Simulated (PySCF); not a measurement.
**How the electrostatic solvation energy scales with the dielectric constant**

System: CN, charge +1, singlet, geometry from GFN2-xTB (a state made from the parent by changing its charge). Level: M062X/cc-pVDZ (PySCF). Sums are taken with unrounded values, so a last digit can differ.

IEF-PCM at a fixed geometry gives E(solvent) - E(gas) = -75.07 kcal/mol in dimethylsulfoxide (ε = 46.826). Other solvents: dichloromethane (ε = 8.93), chloroform (ε = 4.7113), n-hexane (ε = 1.8819).

Problem. Estimate the other solvents by scaling with f(ε) = 1 - 1/ε (Born, for a charge).

Solution. f = 0.9786 for dimethylsulfoxide; each estimate is -75.07 × f(ε)/0.9786.
| solvent | f(ε) | estimate (kcal/mol) | IEF-PCM run (kcal/mol) |
|---|---|---|---|
| dichloromethane | 0.8880 | -68.12 | -68.06 |
| chloroform | 0.7877 | -60.43 | -60.32 |
| n-hexane | 0.4686 | -35.95 | -35.80 |
A sphere with this energy has the Born radius q²f/(2|ΔE|) = 2.16 Å. Cavity and dispersion terms are in neither column.
